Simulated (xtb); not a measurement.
Cl$_{2}$F$_{4}$Ga$_{2}$, singlet, at a GFN2-xTB geometry (such geometries of metal compounds can be far from the true shape). Base run: GFN2-xTB in xtb.

Here is a job for xtb.
```
$ xtb mol.xyz --gfn 2 --chrg 0 --uhf 0 --json

# file mol.xyz
8

Ga     1.48853593    -0.00140692    -0.00941002
Ga    -1.48853593     0.00140692     0.00941002
Cl     0.00163966     1.67292292     0.00924832
F      2.46114585    -0.02111287     1.43230365
F      2.44287632     0.01647775    -1.46330522
Cl    -0.00163966    -1.67292292    -0.00924832
F     -2.44285519     0.00508666     1.46342443
F     -2.46116699    -0.00045154    -1.43242286
```

Variants of this job, named by their change:

```json
[
 {"change": "base", "ΔE vs base (eV)": "0.00", "SCF cycles": "12"},
 {"change": "charge = 1; multiplicity = 4", "ΔE vs base (eV)": "23.35", "SCF cycles": "31"},
 {"change": "charge = 0; multiplicity = 3", "ΔE vs base (eV)": "6.29", "SCF cycles": "32"},
 {"change": "charge = 2; multiplicity = 1", "ΔE vs base (eV)": "39.39", "SCF cycles": "31"},
 {"change": "charge = 0; multiplicity = 5", "ΔE vs base (eV)": "13.22", "SCF cycles": "26"},
 {"change": "charge = -1; multiplicity = 2", "ΔE vs base (eV)": "-5.48", "SCF cycles": "14"},
 {"change": "charge = 1; multiplicity = 2", "ΔE vs base (eV)": "17.03", "SCF cycles": "23"}
]
```

All states are at the same geometry, so the differences are vertical. In GFN-xTB differences between charges lack an empirical shift and aren't ionisation energies, and spin states lack spin polarisation.
